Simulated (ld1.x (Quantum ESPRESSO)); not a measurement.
Np (Z = 93): TM pseudisation with PBEsol, scalar-relativistic reference atom.

ld1.x (Quantum ESPRESSO) 7.5 was run on this input:

```
&input
   title='Np', zed=93., rel=1, dft='PBESOL', iswitch=3,
   config='[Rn] 5f4 6d1 7s1 7p1',
   nld=4, rlderiv=4.30, eminld=-6.0, emaxld=5.0, deld=0.02
 /
 &inputp
   pseudotype=2, tm=.true., lloc=0,
   nlcc=.true.,
   file_pseudopw='Np.UPF', file_wfcaegen='ae.wfc', file_wfcncgen='nc.wfc', file_beta='beta', file_chi='chi'
 /
4
6P  2  1   6.00   0.00  2.35  2.35  0.0
6D  3  2   1.00   0.00  3.95  3.95  0.0
5F  4  3   4.00   0.00  1.80  1.80  0.0
6S  1  0   2.00   0.00  1.85  1.85  0.0
 &test
   configts(1)='5f4 6s2 6p6 6d1 7s1 7p1'
 /
```

Command:

```bash
ld1.x < Np.in > Np.out
```

Resulting log (shortened: banner, matrices, multipoles, cross overlaps and the repeated all-electron block are left out):

```
Program LD1 v.7.5
     --------------------------- All-electron run ----------------------------

     Np
     scalar relativistic calculation

     atomic number is 93.00
     dft =PBESOL   lsd =0 sic =0 latt =0  beta=0.20 tr2=1.0E-14
     Exchange-correlation= PBESOL
                           (   1   4  10   8   0   0   0)
     mesh =1293 r(mesh) = 101.23054 a.u. xmin = -7.00 dx = 0.01250
     1 Ry =  13.60569312 eV, c = 137.03599908

     n l     nl                  e(Ry)          e(Ha)          e(eV)
     1 0     1S 1( 2.00)     -8760.5505     -4380.2753   -119193.3619
     2 0     2S 1( 2.00)     -1644.9526      -822.4763    -22380.7206
     2 1     2P 1( 6.00)     -1360.4995      -680.2497    -18510.5387
     3 0     3S 1( 2.00)      -416.9367      -208.4683     -5672.7127
     3 1     3P 1( 6.00)      -338.2417      -169.1208     -4602.0126
     4 0     4S 1( 2.00)      -107.0631       -53.5316     -1456.6683
     4 1     4P 1( 6.00)       -81.3841       -40.6920     -1107.2865
     3 2     3D 1(10.00)      -271.3619      -135.6809     -3692.0663
     5 0     5S 1( 2.00)       -24.0641       -12.0321      -327.4093
     5 1     5P 1( 6.00)       -16.0751        -8.0375      -218.7128
     4 2     4D 1(10.00)       -56.0210       -28.0105      -762.2051
     6 0     6S 1( 2.00)        -3.7838        -1.8919       -51.4813
     5 2     5D 1(10.00)        -7.7945        -3.8973      -106.0501
     4 3     4F 1(14.00)       -29.2732       -14.6366      -398.2818
     6 1     6P 1( 6.00)        -1.8716        -0.9358       -25.4644
     5 3     5F 1( 4.00)        -0.4208        -0.2104        -5.7249
     6 2     6D 1( 1.00)        -0.2495        -0.1248        -3.3951
     7 0     7S 1( 1.00)        -0.3836        -0.1918        -5.2187
     7 1     7P 1( 1.00)        -0.1324        -0.0662        -1.8017

     final scf error:  5.6E-15 reached in  27 iterations

     Etot =  -57520.457189 Ry,  -28760.228594 Ha, -782605.688806 eV

     Ekin =   68058.091376 Ry,   34029.045688 Ha,  925977.505792 eV
     Encl = -145984.691005 Ry,  -72992.345502 Ha,-1986222.906468 eV
     Eh   =   21354.524858 Ry,   10677.262429 Ha,  290543.112007 eV
     Exc  =    -948.382418 Ry,    -474.191209 Ha,  -12903.400136 eV

     normalization and overlap integrals

     s(1S/1S) =  1.000000  <r> =   0.0134  <r2> =    0.0003  r(max) =   0.0080
     s(2S/2S) =  1.000000  <r> =   0.0563  <r2> =    0.0038  r(max) =   0.0476
     s(2P/2P) =  1.000000  <r> =   0.0527  <r2> =    0.0034  r(max) =   0.0410
     s(3S/3S) =  1.000000  <r> =   0.1454  <r2> =    0.0242  r(max) =   0.1343
     s(3P/3P) =  1.000000  <r> =   0.1500  <r2> =    0.0261  r(max) =   0.1377
     s(4S/4S) =  1.000000  <r> =   0.3146  <r2> =    0.1116  r(max) =   0.2989
     s(4P/4P) =  1.000000  <r> =   0.3395  <r2> =    0.1308  r(max) =   0.3222
     s(3D/3D) =  1.000000  <r> =   0.1365  <r2> =    0.0218  r(max) =   0.1127
     s(5S/5S) =  1.000000  <r> =   0.6524  <r2> =    0.4756  r(max) =   0.6172
     s(5P/5P) =  1.000000  <r> =   0.7354  <r2> =    0.6068  r(max) =   0.6907
     s(4D/4D) =  1.000000  <r> =   0.3521  <r2> =    0.1426  r(max) =   0.3222
     s(6S/6S) =  1.000000  <r> =   1.4351  <r2> =    2.3002  r(max) =   1.3230
     s(5D/5D) =  1.000000  <r> =   0.8616  <r2> =    0.8430  r(max) =   0.7826
     s(4F/4F) =  1.000000  <r> =   0.3474  <r2> =    0.1411  r(max) =   0.2808
     s(6P/6P) =  1.000000  <r> =   1.7767  <r2> =    3.5531  r(max) =   1.5760
     s(5F/5F) =  1.000000  <r> =   1.4014  <r2> =    2.4543  r(max) =   1.0176
     s(6D/6D) =  1.000000  <r> =   3.0938  <r2> =   11.4241  r(max) =   2.3219
     s(7S/7S) =  1.000000  <r> =   3.9043  <r2> =   17.2150  r(max) =   3.3364
     s(7P/7P) =  1.000000  <r> =   5.6932  <r2> =   36.9199  r(max) =   4.7942

     ------------------------ End of All-electron run ------------------------

     --------------------- Generating NC pseudopotential ---------------------

      Generating local pot.: lloc=0, matching radius rcloc =   1.8500

      Computing core charge for nlcc:

       r > 1.08 : true rho core
       r < 1.08 : rho core = a sin(br)/r    a=  24.51  b=   2.46

      Integrated core pseudo-charge :  16.05

      Wfc   6P  rcut= 2.322  Using Troullier-Martins method

      Wfc   6D  rcut= 3.925  Using Troullier-Martins method

      Wfc   5F  rcut= 1.808  Using Troullier-Martins method

     ------------------- End of pseudopotential generation -------------------

     Computing logarithmic derivative in   4.31100
     Computing logarithmic derivative in   4.31100
     Computing the partial wave expansion
       no projector for channel:   0
     R is outside the sphere for l=    1 j= 0.00
     R is outside the sphere for l=    2 j= 0.00
     R is outside the sphere for l=    3 j= 0.00

     ---------------------- Testing the pseudopotential ----------------------

     Np
     scalar relativistic calculation

     atomic number is 93.00   valence charge is 15.00
     dft =PBESOL   lsd =0 sic =0 latt =0  beta=0.20 tr2=1.0E-14
     mesh =1293 r(mesh) = 101.23054 xmin = -7.00 dx = 0.01250

     n l     nl             e AE (Ry)        e PS (Ry)    De AE-PS (Ry)
     4 3     5F   1( 4.00)       -0.42078       -0.42077       -0.00000
     1 0     6S   1( 2.00)       -3.78380       -3.78381        0.00001
     2 1     6P   1( 6.00)       -1.87160       -1.87160        0.00000
     3 2     6D   1( 1.00)       -0.24953       -0.24953        0.00000
     2 0     7S   1( 1.00)       -0.38357       -0.40666        0.02309  !
     3 1     7P   1( 1.00)       -0.13243       -0.13503        0.00260

     eps = 6.1E-15  iter = 15

     Etot =  -57520.457189 Ry,  -28760.228594 Ha, -782605.688806 eV
     Etotps =  -150.642718 Ry,     -75.321359 Ha,   -2049.598589 eV

     Ekin =      61.560415 Ry,      30.780207 Ha,     837.572113 eV
     Encl =    -243.759990 Ry,    -121.879995 Ha,   -3316.523616 eV
     Ehrt =     103.864604 Ry,      51.932302 Ha,    1413.149925 eV
     Ecxc =     -46.986493 Ry,     -23.493246 Ha,    -639.283800 eV
     (Ecc =     -28.264059 Ry,     -14.132030 Ha,    -384.552114 eV)
     Epseu=     -25.321254 Ry,     -12.660627 Ha,    -344.513210 eV

     ---------------------- End of pseudopotential test ----------------------
```

The potential misses its own reference levels by up to 0.3 eV. ld1.x takes every shell without a wave as core, so the model core holds the 7p, 7s electrons as well and exchange and correlation see them twice. This cancels in the reference configuration, but the file is broken for other ones, and its errors say nothing about a proper core correction.

Generation and configuration tests took about 2.5 s on one core of a shared server CPU.

Transferability test of the new file with ld1.x, input:

```
&input
   title='Np', zed=93., rel=1, dft='PBESOL', iswitch=2,
   config='[Rn] 5f4 6d1 7s1 7p1'
 /
 &test
   file_pseudo='Np.UPF', nconf=8,
   configts(1)='5f4 6s2 6p6 6d1 7s1 7p1',
   configts(2)='5f4 6s2 6p6 6d1 7s2 7p0',
   configts(3)='5f4 6s2 6p6 6d1 7s1 7p0',
   configts(4)='5f4 6s2 6p6 6d1 7s0 7p0',
   configts(5)='5f4 6s2 6p6 6d0 7s0 7p0',
   configts(6)='5f4 6s1 6p6 6d1 7s2 7p0',
   configts(7)='5f4 6s2 6p6 6d1 7s0 7p1',
   configts(8)='5f3 6s2 6p6 6d2 7s2 7p0'
 /
```

```bash
ld1.x < Np.test.in > Np.test.out
```

Pseudopotential blocks of its output, shortened (energy terms left out):

```
     ---------------------- Testing the pseudopotential ----------------------

     n l     nl             e AE (Ry)        e PS (Ry)    De AE-PS (Ry)
     4 3     5F   1( 4.00)       -0.42078       -0.42077       -0.00000
     1 0     6S   1( 2.00)       -3.78380       -3.78381        0.00001
     2 1     6P   1( 6.00)       -1.87160       -1.87160        0.00000
     3 2     6D   1( 1.00)       -0.24953       -0.24953        0.00000
     2 0     7S   1( 1.00)       -0.38357       -0.40666        0.02309  !
     3 1     7P   1( 1.00)       -0.13243       -0.13503        0.00260

     eps = 6.9E-15  iter = 15

     Etot =  -57520.457189 Ry,  -28760.228594 Ha, -782605.688807 eV
     Etotps =  -150.642718 Ry,     -75.321359 Ha,   -2049.598589 eV

     ---------------------- End of pseudopotential test ----------------------

          ---------------------- Testing the pseudopotential ----------------------

     n l     nl             e AE (Ry)        e PS (Ry)    De AE-PS (Ry)
     4 3     5F   1( 4.00)       -0.31530       -0.31159       -0.00372
     1 0     6S   1( 2.00)       -3.67585       -3.67303       -0.00282
     2 1     6P   1( 6.00)       -1.76485       -1.76333       -0.00152
     3 2     6D   1( 1.00)       -0.16804       -0.16742       -0.00062
     2 0     7S   1( 2.00)       -0.31875       -0.33890        0.02015  !
     3 1     7P   1( 0.00)       -0.08168       -0.09112        0.00944  !

     eps = 3.0E-15  iter = 16

     Etot =  -57520.701257 Ry,  -28760.350628 Ha, -782609.009521 eV
     Etotps =  -150.902602 Ry,     -75.451301 Ha,   -2053.134494 eV
     dEtot_ae =      -0.244068 Ry
     dEtot_ps =      -0.259884 Ry,   Delta E=       0.015816 Ry

     ---------------------- End of pseudopotential test ----------------------

          ---------------------- Testing the pseudopotential ----------------------

     n l     nl             e AE (Ry)        e PS (Ry)    De AE-PS (Ry)
     4 3     5F   1( 4.00)       -0.76828       -0.78416        0.01588  !
     1 0     6S   1( 2.00)       -4.13134       -4.14730        0.01596  !
     2 1     6P   1( 6.00)       -2.21988       -2.23486        0.01498  !
     3 2     6D   1( 1.00)       -0.58276       -0.59885        0.01608  !
     2 0     7S   1( 1.00)       -0.69663       -0.74343        0.04679  !
     3 1     7P   1( 0.00)       -0.39237       -0.42763        0.03526  !

     eps = 4.9E-15  iter = 10

     Etot =  -57520.197390 Ry,  -28760.098695 Ha, -782602.154068 eV
     Etotps =  -150.365817 Ry,     -75.182908 Ha,   -2045.831158 eV
     dEtot_ae =       0.259798 Ry
     dEtot_ps =       0.276901 Ry,   Delta E=      -0.017103 Ry

     ---------------------- End of pseudopotential test ----------------------

          ---------------------- Testing the pseudopotential ----------------------

     n l     nl             e AE (Ry)        e PS (Ry)    De AE-PS (Ry)
     4 3     5F   1( 4.00)       -1.28828       -1.32640        0.03811  !
     1 0     6S   1( 2.00)       -4.65570       -4.69206        0.03635  !
     2 1     6P   1( 6.00)       -2.74043       -2.77311        0.03268  !
     3 2     6D   1( 1.00)       -1.05031       -1.08645        0.03614  !
     2 0     7S   1( 0.00)       -1.10798       -1.19033        0.08235  !
     3 1     7P   1( 0.00)       -0.74003       -0.81226        0.07223  !

     eps = 4.3E-15  iter = 11

     Etot =  -57519.298051 Ry,  -28759.649025 Ha, -782589.917925 eV
     Etotps =  -149.401731 Ry,     -74.700866 Ha,   -2032.714104 eV
     dEtot_ae =       1.159138 Ry
     dEtot_ps =       1.240987 Ry,   Delta E=      -0.081848 Ry

     ---------------------- End of pseudopotential test ----------------------

          ---------------------- Testing the pseudopotential ----------------------

     n l     nl             e AE (Ry)        e PS (Ry)    De AE-PS (Ry)
     4 3     5F   1( 4.00)       -1.99199       -2.02438        0.03240  !
     1 0     6S   1( 2.00)       -5.36849       -5.39965        0.03116  !
     2 1     6P   1( 6.00)       -3.43249       -3.46322        0.03073  !
     3 2     6D   1( 0.00)       -1.65328       -1.69204        0.03877  !
     2 0     7S   1( 0.00)       -1.62243       -1.72471        0.10228  !
     3 1     7P   1( 0.00)       -1.17354       -1.27048        0.09694  !

     eps = 5.7E-15  iter = 11

     Etot =  -57517.951817 Ry,  -28758.975909 Ha, -782571.601491 eV
     Etotps =  -148.017560 Ry,     -74.008780 Ha,   -2013.881498 eV
     dEtot_ae =       2.505372 Ry
     dEtot_ps =       2.625158 Ry,   Delta E=      -0.119786 Ry

     ---------------------- End of pseudopotential test ----------------------

          ---------------------- Testing the pseudopotential ----------------------

     n l     nl             e AE (Ry)        e PS (Ry)    De AE-PS (Ry)
     4 3     5F   1( 4.00)       -1.09628       -1.08543       -0.01085  !
     1 0     6S   1( 1.00)       -4.45113       -4.44157       -0.00956  !
     2 1     6P   1( 6.00)       -2.48525       -2.47868       -0.00657  !
     3 2     6D   1( 1.00)       -0.73261       -0.72798       -0.00463
     2 0     7S   1( 2.00)       -0.78938       -0.82725        0.03787  !
     3 1     7P   1( 0.00)       -0.44375       -0.46549        0.02174  !

     eps = 3.6E-15  iter = 11

     Etot =  -57516.653351 Ry,  -28758.326676 Ha, -782553.934962 eV
     Etotps =  -146.856440 Ry,     -73.428220 Ha,   -1998.083657 eV
     dEtot_ae =       3.803837 Ry
     dEtot_ps =       3.786278 Ry,   Delta E=       0.017560 Ry

     ---------------------- End of pseudopotential test ----------------------

          ---------------------- Testing the pseudopotential ----------------------

     n l     nl             e AE (Ry)        e PS (Ry)    De AE-PS (Ry)
     4 3     5F   1( 4.00)       -0.86944       -0.89032        0.02087  !
     1 0     6S   1( 2.00)       -4.23553       -4.25532        0.01979  !
     2 1     6P   1( 6.00)       -2.32144       -2.33875        0.01731  !
     3 2     6D   1( 1.00)       -0.65971       -0.67650        0.01679  !
     2 0     7S   1( 0.00)       -0.75664       -0.80471        0.04807  !
     3 1     7P   1( 1.00)       -0.44908       -0.47279        0.02371  !

     eps = 8.3E-15  iter = 12

     Etot =  -57519.891501 Ry,  -28759.945751 Ha, -782597.992237 eV
     Etotps =  -150.041976 Ry,     -75.020988 Ha,   -2041.425087 eV
     dEtot_ae =       0.565687 Ry
     dEtot_ps =       0.600741 Ry,   Delta E=      -0.035054 Ry

     ---------------------- End of pseudopotential test ----------------------

          ---------------------- Testing the pseudopotential ----------------------

     n l     nl             e AE (Ry)        e PS (Ry)    De AE-PS (Ry)
     4 3     5F   1( 3.00)       -0.55160       -0.54369       -0.00791  !
     1 0     6S   1( 2.00)       -3.88869       -3.88431       -0.00439
     2 1     6P   1( 6.00)       -1.92282       -1.91827       -0.00455
     3 2     6D   1( 2.00)       -0.22710       -0.21972       -0.00738  !
     2 0     7S   1( 2.00)       -0.34637       -0.37149        0.02513  !
     3 1     7P   1( 0.00)       -0.08711       -0.09749        0.01039  !

     eps = 2.4E-15  iter = 14

     Etot =  -57520.463176 Ry,  -28760.231588 Ha, -782605.770270 eV
     Etotps =  -150.670192 Ry,     -75.335096 Ha,   -2049.972390 eV
     dEtot_ae =      -0.005987 Ry
     dEtot_ps =      -0.027474 Ry,   Delta E=       0.021486 Ry

     ---------------------- End of pseudopotential test ----------------------
```
